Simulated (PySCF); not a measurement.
# NMR parameters of mer-Mo(NH3)3(CO)3

mer-Mo(NH3)3(CO)3, C3H9MoN3O3, point group C1.

Bonds: Mo1-N2, Mo1-N6, Mo1-N10, Mo1-C14, Mo1-C16, Mo1-C18, C14-O15, C16-O17, C18-O19. N2 carries H3, H4, H5; N6 carries H7, H8, H9; N10 carries H11, H12, H13.

GIAO calculations in PySCF on the PBE0-D3(BJ)/def2-SVP structure: isolated species, scalar relativity only through the core potential, equivalent atoms averaged; basis pcSseg-1 (def2-TZVP on Mo).

**Question.** Give the isotropic shieldings (ppm) with B3LYP, PBE0.

**Answer.** 
```tsv
atoms	environment	B3LYP	PBE0
O15	oxygen bonded to C	-97.5	-92.8
O17/O19	oxygen bonded to C	-77.1	-75.4
N10	nitrogen bonded to Mo, 3 H	248.9	255.3
N2/N6	nitrogen bonded to Mo, 3 H	267.9	274.9
C14	carbon bonded to Mo, O	-62.8	-55.9
C16/C18	carbon bonded to Mo, O	-39.3	-34.9
H11/H12/H13	hydrogen on a nitrogen bonded to Mo	29.88	29.85
H3/H4/H5/H7/H8/H9	hydrogen on a nitrogen bonded to Mo	30.39	30.40
HOMO–LUMO gap (eV)	–	2.81	3.31
```

**Question.** And the chemical shifts, against references computed in the same way?

**Answer.** 
| atoms | nucleus, reference | B3LYP | PBE0 |
| --- | --- | --- | --- |
| O15 | ¹⁷O, H2O | 431.6 | 427.4 |
| O17/O19 | ¹⁷O, H2O | 411.1 | 409.9 |
| N10 | ¹⁵N, NH3 | 14.7 | 10.3 |
| N2/N6 | ¹⁵N, NH3 | -4.3 | -9.2 |
| C14 | ¹³C, TMS | 242.0 | 240.4 |
| C16/C18 | ¹³C, TMS | 218.6 | 219.3 |
| H11/H12/H13 | ¹H, TMS | 1.50 | 1.42 |
| H3/H4/H5/H7/H8/H9 | ¹H, TMS | 0.99 | 0.87 |

**Question.** Which part of the shielding of O15 depends on the functional?

**Answer.** Diamagnetic: B3LYP 405, PBE0 404 ppm; paramagnetic: B3LYP -503, PBE0 -497 ppm. The diamagnetic part, set mainly by inner electrons, hardly moves; the paramagnetic part goes with low-lying magnetically allowed excitations and carries the spread.

Mo is described by an effective core potential, so it has no shielding of its own here; spin–orbit effects on the atoms bonded to it, which can be large, are absent, and the values of these neighbours are rough. The averaged H atoms aren't alike in the static structure (σ from 29 to 32 ppm); the average presumes fast exchange among these sites. Unscaled 17O shifts of doubly bonded oxygen tend to come out too high, by tens of ppm or more. Experimental scales use liquid or dissolved standards, which lie at an offset from isolated NH3 (liquid NH3: subtract about 20 ppm) and H2O (liquid H2O: subtract about 36 ppm).

Wall time of the runs with 19 atoms in the input: B3LYP/pcSseg-1 Mo:def2-TZVP NMR shielding, 66 s; PBE0/pcSseg-1 Mo:def2-TZVP NMR shielding, 87 s. They ran on one thread of Arm Neoverse V1. The times give a sense of scale, and aren't a controlled comparison. The hosts were shared, so the times are rough.
